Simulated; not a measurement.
`F[SiH2][O][ZnH]` + CH₃SH → `C[S][ZnH]` + `O[SiH2]F`  (ligand exchange at a Zn–O bond)

Computed with an electronic-structure code on PBE0-D4/def2-TZVP structures; ΔE is electronic, products minus reactants. CCSD(T)/CBS is the MP2 limit (def2-TZVPP, def2-QZVPP) plus CCSD(T) − MP2 in def2-TZVPP, frozen cores. This one scheme is used for every species. Functionals use def2-TZVPP. Scalar relativity is left out up to krypton. One conformer a species, not always the lowest.

`F[SiH2][O][ZnH]`:

Cartesian coordinates in Å:
```
F -1.349 0.955 -0.978
Si 0.232 0.700 -0.866
O 0.547 -0.321 0.329
Zn -0.185 -1.317 1.600
H 0.656 0.141 -2.172
H 0.850 2.025 -0.612
H -0.750 -2.183 2.699
```

CH₃SH:

```xyz
6

C     0.008    0.313    0.379
S    -0.646   -1.053   -0.607
H     1.009    0.096    0.749
H    -0.662    0.418    1.232
H     0.006    1.247   -0.181
H     0.286   -1.021   -1.572
```

`C[S][ZnH]`:

Cartesian coordinates in Å:
```
C 0.225 -0.627 -0.926
S 0.264 -0.922 0.875
Zn -0.362 0.994 1.676
H 0.937 0.141 -1.224
H -0.773 -0.359 -1.270
H 0.511 -1.565 -1.400
H -0.802 2.338 2.269
```

`O[SiH2]F`:

```xyz
6

O    -0.390   -0.941    0.763
Si   -0.063    0.337   -0.194
F     0.365   -0.139   -1.656
H     0.333   -1.491    1.069
H    -1.319    1.102   -0.308
H     1.074    1.132    0.325
```

```
          level  ΔE (kJ/mol)  difference from CCSD(T)/CBS
      revPBE-D4        -11.2                         -9.6
       BHLYP-D4          0.3                          1.9
        ωB97X-V          0.3                          1.9
         B2PLYP          1.3                          2.9
       PBE-QIDH         -4.6                         -3.0
         revPBE        -11.2                         -9.6
           BLYP         -1.7                         -0.1
         r2SCAN         -5.2                         -3.6
        r2SCANh         -5.6                         -4.0
        r2SCAN0         -6.2                         -4.6
          BHLYP          0.7                          2.3
        LC-ωPBE         -1.1                          0.5
  CCSD/def2-SVP         23.1                         24.7
 MP2/def2-TZVPP          1.6                          3.2
CCSD/def2-TZVPP          5.7                          7.3
 CCSD/CBS(def2)          0.1                          1.7
    CCSD(T)/CBS         -1.6                            0
```

Largest T1 diagnostic among the species: 0.015.

At CCSD(T), def2-SVP lies +23.7 kJ/mol from the extrapolated value and def2-TZVPP +5.6 kJ/mol. Leaving LDA and LC-ωPBE aside and taking each functional with its dispersion term where it has one, the values, not all of them listed here, spread over 14.7 kJ/mol, from PBE-D4 to CAM-B3LYP-D4.

Wall times of runs on species here (6 to 7 atoms): CCSD(T)/def2-SVP single point (2 runs), 0.2 to 0.85 s each; PBE-D4/def2-TZVPP single point (4 runs), 0.4 to 2.2 s each; BHLYP-D4/def2-TZVPP single point (4 runs), 0.4 to 3 s each; wB97X-V/def2-TZVPP single point (4 runs), 0.9 to 6.5 s each; CCSD(T)/def2-TZVPP single point (2 runs), 1.4 to 16 s each; PBE0-D4/def2-TZVP vibrational analysis (4 runs), 7.5 to 86 s each. They ran on 2 to 4 threads of various AMD EPYC, Arm Neoverse and Intel Xeon processors (where recorded). Some hosts were shared, so the times are rough. The program was a development build.
